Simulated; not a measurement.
The numbers below are computed, except where a source is named.
Neutral seaborgium, 106 electrons, occupied as [Rn] 5f14 6d3 7s2 7p1 (not the ground configuration). Code: a radial shooting solver on a logarithmic mesh with Libxc functionals. Model: scalar-relativistic Kohn-Sham, r2SCAN, spin-polarised, spherical densities, finite nucleus; open shells are filled with parallel spins first (spin-orbit coupling, left out, can overturn this in heavy ions); meta-GGA in the generalised Kohn-Sham scheme; Fermi nuclear charge, rms radius 5.97 fm (estimated from 0.836 A^(1/3) + 0.57 fm).

Local quantities along the radius. ELF = 1/(1 + alpha^2) is the electron localisation function; alpha = (tau - tau_W)/tau_unif compares the Pauli kinetic energy density with that of the uniform gas (summed over spins). tau is taken from the large components.

```
   r/bohr * ELF (the largest magnitude, 1, reaches the edge; | marks zero)
0.0006567 |                                                      *
0.0009117 |                                                      *
 0.001266 |                                                      *
 0.001757 |                                                      *
 0.002439 |                                                      *
 0.003386 |                                                      *
   0.0047 |                                                     *
 0.006524 |                                                  *
 0.009057 |                                       *
  0.01257 |                     *
  0.01745 |                   *
  0.02423 |                                 *
  0.03363 |                                        *
  0.04669 |                             *
  0.06481 |                   *
  0.08998 |                                   *
   0.1249 |                               *
   0.1734 |                  *
   0.2407 |                                     *
   0.3341 |                          *
   0.4638 |                     *
   0.6439 |                                  *
   0.8939 |                         *
    1.241 |                           *
    1.723 |                     *
    2.391 |                 *
    3.319 |                          *
    4.608 |                    *
    6.397 |        *
     8.88 | *
    12.33 *
```

On this mesh the ELF has minima near r = 0.015, 0.065, 0.17, 0.39, 2.0 bohr, which separate the shells, and maxima near 0.034 (0.75), 0.11 (0.70), 0.24 (0.69), 0.64 (0.64), 1.2 (0.50), 3.3 (0.48).

Self-consistent cycle (total energy in hartree, residual of the potential): 1: -40452.15247, 2e+01; 2: -40458.35196, 8e+00; 3: -40459.29411, 2e+00; 4: -40459.27214, 2e-01; 5: -40459.38450, 1e-02; 6: -40459.38968, 7e-03; 7: -40459.39044, 1e-03; 8: -40459.39043, 2e-04; 9: -40459.39046, 1e-04; 10: -40459.39046, 9e-05; 11: -40459.39046, 2e-06.

Run time: the run behind this needed 0.33 s on one thread of AMD EPYC 7R43. The host was shared with other jobs, which can slow a run.
